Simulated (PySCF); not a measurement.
Bonds: B1-B2, B1-B3, B1-B8, B1-B10, B1-B11, B1-C13, B2-B6, B2-B8, B2-B9, B2-B11, B3-B5, B3-B8, B3-B10, B3-B12, B4-B5, B4-B6, B4-B7, B4-B9, B4-B12, B5-B6, B5-B8, B5-B12, B6-B8, B6-B9, B7-B9, B7-B10, B7-B11, B7-B12, B9-B11, B10-B11, B10-B12, C13-F14, C13-F15, C13-F16. B2 carries H17; B3 carries H18; B4 carries H19; B5 carries H20; B6 carries H21; B7 carries H22; B8 carries H23; B9 carries H24; B10 carries H25; B11 carries H26; B12 carries H27.

Total charge -2.

Geometry: PBE0-D3(BJ)/def2-SVP; GIAO shifts from PySCF 2.14.0 with density-fitted response routines, gas phase, non-relativistic, averaged over equivalent atoms.

At wB97X-D/pcSseg-1 (327 basis functions, 4.6 min wall time on 1 thread of an Arm Neoverse N1, shared host):
```csv
atoms,δ (ppm)
B1,-17.2
B4,-19.7
B5/B6/B7/B9/B12,-20.2
B2/B3/B8/B10/B11,-20.2
C13,143.3
F14/F15/F16,-61.3
H17/H18/H23/H25/H26,1.41
H19,1.21
H20/H21/H22/H24/H27,1.18
```

Scale: BF3·OEt2 for 11B (101.61 ppm); 13C (184.54 ppm) and 1H (31.38 ppm) vs TMS; 19F (187.16 ppm) against CFCl3 (reference shieldings calculated alike).

Q: Predict the values at PBE0/pcSseg-1 on the same geometry.

A: 
```json
{"atoms": "B1", "δ at PBE0/pcSseg-1": "-16.6", "change": "+0.6"}
{"atoms": "B4", "δ at PBE0/pcSseg-1": "-18.7", "change": "+1.0"}
{"atoms": "B5/B6/B7/B9/B12", "δ at PBE0/pcSseg-1": "-19.1", "change": "+1.1"}
{"atoms": "B2/B3/B8/B10/B11", "δ at PBE0/pcSseg-1": "-19.1", "change": "+1.1"}
{"atoms": "C13", "δ at PBE0/pcSseg-1": "143.4", "change": "+0.1"}
{"atoms": "F14/F15/F16", "δ at PBE0/pcSseg-1": "-67.9", "change": "-6.6"}
{"atoms": "H17/H18/H23/H25/H26", "δ at PBE0/pcSseg-1": "1.50", "change": "+0.09"}
{"atoms": "H19", "δ at PBE0/pcSseg-1": "1.29", "change": "+0.08"}
{"atoms": "H20/H21/H22/H24/H27", "δ at PBE0/pcSseg-1": "1.27", "change": "+0.09"}
```

References, each an isolated molecule treated in the same way: 11B (σ = 100.73 ppm) against BF3·OEt2; 13C (σ = 184.41 ppm), 1H (σ = 31.27 ppm) vs TMS; CFCl3 for 19F (σ = 177.25 ppm).

The largest change is at F14/F15/F16 (fluorine bonded to C). Cost: 327 basis functions, 4 min wall time on 1 thread of an Arm Neoverse N1, shared host.

A carbon bonded to boron is broadened by the quadrupolar boron nucleus and is often missing from a measured spectrum. Unscaled 19F shifts against computed CFCl3 carry errors that often reach 10 to 50 ppm.
